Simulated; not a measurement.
Ac2+, configuration [Rn] 7s1 (the NIST ground configuration).

Method: Dirac Kohn-Sham, Wu-Cohen GGA, spin-unpolarised, spherical densities, point nucleus; computed with a radial shooting solver on a logarithmic mesh with Libxc functionals.

Energy parts (eV):
total: -701615.88
kinetic: 846263.46
electron-nucleus: -1798051.13
Hartree: 262378.95
exchange-correlation: -12207.15

Orbitals (lengths in bohr, moments of r in powers of bohr; <r^-3> diverges for s and p1/2; r(max) is where P^2 peaks):
\begin{tabular}{lrrrrr}
orbital & occ. & eigenvalue (eV) & <r> & <r^-3> & r(max) \\ \hline
1s1/2 & 2 & -106897.0 & 0.01432 & - & 0.008602 \\
2s1/2 & 2 & -19723.53 & 0.05941 & - & 0.05100 \\
2p1/2 & 2 & -18996.40 & 0.04832 & - & 0.03671 \\
2p3/2 & 4 & -15744.75 & 0.05815 & 31330 & 0.04527 \\
3s1/2 & 2 & -4927.624 & 0.1546 & - & 0.1438 \\
3p1/2 & 2 & -4598.071 & 0.1455 & - & 0.1334 \\
3p3/2 & 4 & -3855.584 & 0.1632 & 7660 & 0.1505 \\
3d3/2 & 4 & -3328.270 & 0.1411 & 1358 & 0.1160 \\
3d5/2 & 6 & -3175.178 & 0.1463 & 1065 & 0.1206 \\
4s1/2 & 2 & -1234.518 & 0.3375 & - & 0.3208 \\
4p1/2 & 2 & -1087.746 & 0.3365 & - & 0.3172 \\
4p3/2 & 4 & -897.5077 & 0.3724 & 1980 & 0.3508 \\
4d3/2 & 4 & -662.1589 & 0.3710 & 326.3 & 0.3393 \\
4d5/2 & 6 & -626.9168 & 0.3820 & 249.2 & 0.3491 \\
4f5/2 & 6 & -318.4977 & 0.3761 & 59.82 & 0.2999 \\
4f7/2 & 8 & -309.6223 & 0.3817 & 56.21 & 0.3042 \\
5s1/2 & 2 & -275.7174 & 0.7145 & - & 0.6747 \\
5p1/2 & 2 & -220.5054 & 0.7477 & - & 0.6975 \\
5p3/2 & 4 & -177.7598 & 0.8280 & 442.6 & 0.7698 \\
5d3/2 & 4 & -97.4602 & 0.9448 & 58.27 & 0.8439 \\
5d5/2 & 6 & -91.2792 & 0.9744 & 43.89 & 0.8686 \\
6s1/2 & 2 & -54.3744 & 1.595 & - & 1.462 \\
6p1/2 & 2 & -38.9520 & 1.789 & - & 1.608 \\
6p3/2 & 4 & -32.0177 & 2.008 & 70.10 & 1.798 \\
6d3/2 & 0 & -14.6374 & 2.836 & 5.565 & 2.410 \\
6d5/2 & 0 & -14.0529 & 2.932 & 4.158 & 2.493 \\
7s1/2 & 1 & -14.5980 & 3.684 & - & 3.387 \\
7p1/2 & 0 & -10.9700 & 4.325 & - & 3.952 \\
7p3/2 & 0 & -9.7978 & 4.757 & 12.27 & 4.377 \\
\end{tabular}

The highest occupied level is 7s1/2 at -14.598 eV. The configuration is held as typed, so some empty levels lie below it. Summed over all electrons, <r^2> = 67.71 bohr^2, which gives a Langevin (diamagnetic) susceptibility term of -53.6 x 10^-6 cm^3/mol. For comparison, the ionisation energy in NIST's Atomic Spectra Database is 17.44 eV (semi-empirical). In exact Kohn-Sham theory the highest level is minus the ionisation energy, but local and semilocal functionals leave it too shallow, through self-interaction and a potential that decays too fast; potentials with the right tail come closer.

Beside tabulated values, note that spin-unpolarised runs miss the spin-polarisation part of the exchange energy of open shells.

Run time: the run behind this took 0.2 s on one thread (processor not recorded).
